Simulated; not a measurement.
The numbers below are computed, except where a source is named.
Ionisation ladder of nobelium, from No III to No XXIV. Each ion is in the ground configuration listed by NIST, and IE = E(next ion) - E(this ion). Code: a radial shooting solver on a logarithmic mesh with Libxc functionals. Model: scalar-relativistic Kohn-Sham, SCAN, spin-polarised, spherical densities, finite nucleus; open shells are filled with parallel spins first (spin-orbit coupling, left out, can overturn this in heavy ions); meta-GGA in the generalised Kohn-Sham scheme; Fermi nuclear charge, rms radius 5.9 fm (estimated from 0.836 A^(1/3) + 0.57 fm).

species	configuration	E (hartree)	IE, Delta-SCF (eV)	-e(HOMO) (eV)	HOMO	<r> HOMO (bohr)	IE, NIST (eV)	kind	error (eV)
No III	[Rn] 5f14	-36546.3257	28.700	21.068	5f	1.05	25.8	semi-emp.	+2.900
No IV	[Rn] 5f13	-36545.2710	44.887	36.501	5f down	1.01	41.5	semi-emp.	+3.387
No V	[Rn] 5f12	-36543.6214	62.377	53.385	5f down	0.977	60	theory	+2.377
No VI	[Rn] 5f11	-36541.3291	80.960	71.450	5f down	0.950	74	theory	+6.960
No VII	[Rn] 5f10	-36538.3538	100.52	90.539	5f down	0.926	97	theory	+3.5
No VIII	[Rn] 5f9	-36534.6597	120.98	110.57	5f down	0.905	119	theory	+2.0
No IX	[Rn] 5f8	-36530.2138	142.26	131.46	5f down	0.886	140	theory	+2.3
No X	[Rn] 5f7	-36524.9859	171.29	155.25	6p down	1.30	170	theory	+1.3
No XI	[Rn] 5f6	-36518.6911	194.61	174.63	6p down	1.27	187	theory	+7.6
No XII	[Rn] 5f5	-36511.5393	218.62	194.55	6p down	1.25	216	theory	+2.6
No XIII	[Rn] 5f4	-36503.5053	171.88	215.00	6p down	1.22	246	theory	-74.1
No XIV	[Hg] 5f7 6p2	-36497.1889	237.65	228.75	6p up	1.23	267	theory	-29.4
No XV	[Hg] 5f7 6p1	-36488.4556	255.35	246.89	6p up	1.21	285	theory	-29.7
No XVI	[Hg] 5f7	-36479.0717	293.95	281.05	5f up	0.817	312	theory	-18.0
No XVII	[Hg] 5f6	-36468.2692	320.25	307.06	5f up	0.804	341	theory	-20.7
No XVIII	[Hg] 5f5	-36456.5001	347.13	333.66	5f up	0.792	367	theory	-19.9
No XIX	[Hg] 5f4	-36443.7432	374.58	360.84	5f up	0.780	394	theory	-19.4
No XX	[Hg] 5f3	-36429.9778	402.55	388.56	5f up	0.769	422	theory	-19.4
No XXI	[Hg] 5f2	-36415.1843	431.02	416.80	5f up	0.758	448	theory	-17.0
No XXII	[Hg] 5f1	-36399.3444	459.93	445.52	5f up	0.747	475	theory	-15.1
No XXIII	[Hg]	-36382.4422	499.95	490.24	6s	0.969	496	theory	+4.0
No XXIV	[Xe] 4f14 5d10 6s1	-36364.0692	524.41	514.58	6s up	0.961	520	theory	+4.4

Reference values: NIST Atomic Spectra Database (exp. = measured, semi-emp. = semi-empirical, theory = theoretical value adopted there). The ionisation energy per charge of the ion left behind rises most, in proportion, at No XIV ([Hg] 5f7 6p2), from 13.221 to 16.975 eV. Open shells are spherical and high-spin; term and fine-structure splittings are not resolved. Spin-orbit splitting is averaged out at the scalar-relativistic level. Where the value falls from one ion to the next, the NIST configurations are not the lowest of this model.

Timing: 23 timed runs behind this took 0.27 to 0.36 s of wall time each (median 0.32 s), on one thread (processor not recorded).
